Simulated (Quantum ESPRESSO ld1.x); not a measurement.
One sound ld1.x (Quantum ESPRESSO 7.5) input for the gallium ion Ga+ gives E = -1921.6164 hartree in 20 iterations:

```
 &input
    zed=31.0,
    iswitch=1,
    rel=0,
    lsd=1,
    dft='PW',
    config='[Ar] 3d10 4s2',
    prefix='ld1',
    max_out_wfc=37,
    file_charge='ld1.rho',
 /
```

Changed or added lines, one case at a time, and what came of them:

- beta=0.001: not converged. So little new potential is mixed in that the limit of 200 iterations comes first; the energy is off by -0.02779 hartree.
- config='[Ar] 3d10 4s2 4s2': refused. The program stops in occ_spin with "wrong occupations": a shell may stand twice only as spin up and down (lsd = 1) or as its two j (rel = 2, l > 0), within their capacities.
- tr2=1e-25: usable despite the warning. The threshold lies below the rounding noise, so the cycle runs to its limit and warns, but the energy differs from the sound run by less than 1e-5 hartree.
- beta=1.5: harmless. The Broyden-type mixing copes: 17 iterations against 20, same energy.
- config='[Ar] 3d10 4s2 5s4': refused. The program stops in el_config with "wrong occupancy:4": an s shell holds at most 2 electrons.
- config='[Zn] 3d10 4s2': refused. The program stops in el_config with "wrong core: Zn": the cores known are He, Ne, Ar, Kr, Xe, Hg and Rn.
- dft='PBE0' (without lsd): silently wrong. The run ends normally but computes no exact exchange: ld1.x 7.5 accepts the name and uses a semilocal functional in its place (index line 6 4 8 4 0 0 0). The numbers are not those of the hybrid.
